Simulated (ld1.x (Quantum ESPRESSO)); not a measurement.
## La: excitation energies, all-electron against TM

```
Element                 : lanthanum (La)
Generator               : ld1.x (Quantum ESPRESSO) 7.5
Type                    : norm-conserving Troullier–Martins (Kleinman–Bylander form)
Functional              : PBEsol
Relativity              : scalar-relativistic
Frozen core             : [Kr] 4d10
Valence charge          : 11
Reference configuration : 4f0 5s2 5p6 5d2 6s1 6p0
Partial waves           : 5p (bound): rc 2.60 bohr; 5d (bound): rc 3.20 bohr; 4f (bound, empty): rc 0.85 bohr; 5s (bound): rc 1.65 bohr
Local potential         : the s channel
Core correction         : Bessel-smoothed model core inside 0.40 bohr
```

Occupied shells without a wave of their own: 6s. They enter only through the test configuration that unscreens the potential, and ld1.x also counts them in the model core charge.

Energies are relative to the spin-unpolarised reference configuration 4f0 5s2 5p6 5d2 6s1 6p0; without spin polarisation the order of configurations can differ from experiment.

ld1.x takes every shell without a wave as core, so the model core holds the 6s electrons as well and exchange and correlation see them twice. This cancels in the reference configuration, but the file is broken for other ones, and its errors say nothing about a proper core correction.

```tsv
valence configuration	charge	ΔE all-electron (eV)	error AE − PS (meV)
4f0 5s2 5p6 5d1 6s2 6p0	0	-0.809	+40
4f0 5s2 5p6 5d1 6s1 6p0	+1	5.191	-47
4f0 5s2 5p6 5d1 6s0 6p0	+2	16.038	-435
4f0 5s2 5p6 5d1 6s1.5 6p0	+0.5	1.607	+26
4f1 5s2 5p6 5d0 6s1 6p0	+1	5.418	-577
4f0 5s2 5p6 5d1 6s1 6p1	0	1.599	+0.1
4f0 5s2 5p6 5d0 6s0 6p0	+3	34.946	-662
```

The run behind this took 2 s on one thread (processor not recorded).
